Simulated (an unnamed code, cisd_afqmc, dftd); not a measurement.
Species: H3SiO3, charge 0, doublet. H3SiO3 (SMILES O[Si](O)O, doublet).
B3LYP-D3(BJ)/def2-TZVP minimum from the unnamed code:
```xyz
7

Si     0.1815     0.3034    -0.1025
O     -1.1292     0.6908     0.8170
O     -0.3441    -0.5345    -1.4197
O      1.1554    -0.6876     0.7823
H     -0.9710     1.1406     1.6522
H     -0.9680    -0.0974    -2.0068
H      1.9409    -1.0401     0.3535
```
Charge 0, spin multiplicity 2.

Wanted: enthalpy of formation at 298 K (by atomisation, with harmonic B3LYP-D3(BJ) thermal terms and the atoms' measured values of the G2/97 table; no spin-orbit terms), in kcal/mol. Open shells are spin-unrestricted; no spin-orbit coupling. Cores are frozen in correlated methods. No relativity. The Monte Carlo rows (phaseless AFQMC, CISD trial, step 0.005/hartree) carry one-sigma bars that omit the constraint's bias. Outlying blocks are dropped, and bars are widened where a walk drifts. Over all cases where full CI ran beside it in this data, AFQMC minus full CI had a median of +0.1 mEh and passed +0.4 mEh in a tenth of the cases. CBS(X,Y): correlation extrapolated as X^-3, Hartree-Fock from the larger set (Q,5: extrapolated as (X+1)exp(-9√X)). A bracket is a step between two methods taken in the basis named. Double hybrids freeze cores in their MP2 part. For partners of very few electrons the exact lower level stands in for a higher one.

```json
[
 {"level": "PBE-D3(BJ)/def2-TZVPD", "program": "unnamed code + dftd3", "enthalpy of formation at 298 K (kcal/mol)": "-199.0"},
 {"level": "PBE/def2-TZVPD", "program": "unnamed code", "enthalpy of formation at 298 K (kcal/mol)": "-196.5"},
 {"level": "PBE0-D4/def2-TZVPD", "program": "unnamed code + dftd4", "enthalpy of formation at 298 K (kcal/mol)": "-177.9"},
 {"level": "r2SCANh/def2-TZVPD", "program": "unnamed code", "enthalpy of formation at 298 K (kcal/mol)": "-182.2"},
 {"level": "CAM-B3LYP-D4/def2-TZVPD", "program": "unnamed code + dftd4", "enthalpy of formation at 298 K (kcal/mol)": "-189.1"},
 {"level": "B2GP-PLYP/def2-TZVPD", "program": "unnamed code", "enthalpy of formation at 298 K (kcal/mol)": "-176.8"},
 {"level": "MP2/cc-pV(Q+d)Z", "program": "unnamed code", "enthalpy of formation at 298 K (kcal/mol)": "-208.2"},
 {"level": "MP2/cc-pV(5+d)Z", "program": "unnamed code", "enthalpy of formation at 298 K (kcal/mol)": "-213.6"},
 {"level": "CCSD/cc-pV(Q+d)Z", "program": "unnamed code", "enthalpy of formation at 298 K (kcal/mol)": "-171.1"},
 {"level": "CCSD(T)/cc-pV(T+d)Z", "program": "unnamed code", "enthalpy of formation at 298 K (kcal/mol)": "-167.6"},
 {"level": "CCSD(T)/CBS(cc-pV(T+d)Z,cc-pV(Q+d)Z)", "program": "unnamed code", "enthalpy of formation at 298 K (kcal/mol)": "-192.9"},
 {"level": "AFQMC/CISD/cc-pV(T+d)Z", "program": "cisd_afqmc", "enthalpy of formation at 298 K (kcal/mol)": "-168.9 ± 0.5"},
 {"level": "CCSD(T)/CBS(cc-pV(Q+d)Z,cc-pV(5+d)Z) + [AFQMC/CISD - CCSD(T)]/cc-pV(T+d)Z", "program": "unnamed code + cisd_afqmc", "enthalpy of formation at 298 K (kcal/mol)": "-194.6 ± 0.5"}
]
```
